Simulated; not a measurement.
Values are calculated unless marked as measured or tabulated.
Question: Species: the copernicium ion Cn6+. Configuration: [Rn] 5f(5/2: 6, 7/2: 7) 6d(3/2: 4, 5/2: 3) (not the ground configuration). Code: a radial shooting solver on a logarithmic mesh with Libxc functionals. Model: Dirac Kohn-Sham, BLYP, spin-unpolarised, spherical densities, finite nucleus; Fermi nuclear charge, rms radius 6.07 fm (estimated from 0.836 A^(1/3) + 0.57 fm). Some entries of the table are withheld. Estimate them.

orbital,occ.,eigenvalue (eV),r(max) (bohr)
1s1/2,2,-191436.5,0.005281
2s1/2,2,-38954.90,0.03464
2p1/2,2,-37995.91,0.02255
2p3/2,4,-27153.31,0.03457
3s1/2,2,(1),0.09979
3p1/2,2,-10011.85,0.09064
3p3/2,4,-7392.123,0.1139
3d3/2,4,-6628.117,0.08610
3d5/2,6,-6180.379,0.09178
4s1/2,2,-3051.748,0.2211
4p1/2,2,-2814.901,0.2152
4p3/2,4,-2069.045,0.2578
4d3/2,4,-1697.887,0.2437
4d5/2,6,-1577.389,0.2547
4f5/2,6,-1090.367,(2)
4f7/2,8,-1054.931,(3)
5s1/2,2,-850.6568,0.4405
5p1/2,2,-744.4143,0.4441
5p3/2,4,-530.4414,0.5240
5d3/2,4,(4),0.5412
5d5/2,6,(5),0.5636
6s1/2,2,-217.1196,0.8696
6p1/2,2,-178.1957,0.9105
5f5/2,6,-160.5102,0.6050
5f7/2,7,-153.9982,0.6171
6p3/2,4,-131.2616,1.094
6d3/2,4,(6),1.270
6d5/2,3,(7),1.332

Answer: 
(1) 3s1/2 eigenvalue (eV): -10491.86
(2) 4f5/2 r(max) (bohr): 0.2081
(3) 4f7/2 r(max) (bohr): 0.2127
(4) 5d3/2 eigenvalue (eV): -374.7917
(5) 5d5/2 eigenvalue (eV): -344.3425
(6) 6d3/2 eigenvalue (eV): -84.1712
(7) 6d5/2 eigenvalue (eV): -79.5019

Timing: the calculation behind this took 0.28 s (wall time) on one thread (processor not recorded).
